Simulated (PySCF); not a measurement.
Al(H)3(SH2) (AlH5S), SMILES S.[AlH3] (of its parts, which are bonded in the computed structure), neutral, multiplicity 1.

Geometry optimised at PBE0-D3(BJ)/def2-TZVP.

Computed with PySCF with TDA-ωB97X/def2-SVPD.

Vertical excitations. The molecule is in vacuum. State labels are in the subgroup Cs.

```
state  symmetry  energy (eV)  λ (nm)      f                                                                   main pairs
-----  --------  -----------  ------  -----  ---------------------------------------------------------------------------
S1           A'         6.69     185  0.004                           HOMO→LUMO 60 %, HOMO→LUMO+2 22 %, HOMO→LUMO+3 10 %
S2           A"         6.78     183  0.006  HOMO−1→LUMO 50 %, HOMO−1→LUMO+2 23 %, HOMO−1→LUMO+3 11 %, HOMO−2→LUMO+1 8 %
S3           A"         7.00     177  0.001                                                           HOMO−2→LUMO+1 76 %
S4           A'         7.51     165  0.052                           HOMO→LUMO+2 47 %, HOMO−2→LUMO 22 %, HOMO→LUMO 19 %
S5           A"         7.51     165  0.002                                                             HOMO→LUMO+1 84 %
S6           A'         7.63     162  0.010                                                           HOMO−1→LUMO+1 83 %
S7           A"         7.70     161  0.103                                         HOMO−1→LUMO+2 64 %, HOMO−1→LUMO 25 %
S8           A'         7.76     160  0.198                       HOMO−2→LUMO 62 %, HOMO→LUMO+2 12 %, HOMO−1→LUMO+1 11 %
S9           A"         8.02     155  0.000       HOMO−1→LUMO+6 41 %, HOMO→LUMO+7 33 %, HOMO→LUMO+4 7 %, HOMO→LUMO+1 7 %
S10          A'         8.76     142  0.028                                           HOMO→LUMO+6 57 %, HOMO→LUMO+3 17 %
T1           A'         6.36     195      0          HOMO→LUMO 45 %, HOMO→LUMO+2 29 %, HOMO→LUMO+3 11 %, HOMO→LUMO+8 7 %
T2           A"         6.44     193      0                     HOMO−1→LUMO 42 %, HOMO−1→LUMO+2 29 %, HOMO−1→LUMO+3 12 %
T3           A"         6.53     190      0                                                           HOMO−2→LUMO+1 77 %
T4           A'         7.07     175      0                                                             HOMO−2→LUMO 68 %
```
Triplets are in the Tamm–Dancoff approximation.
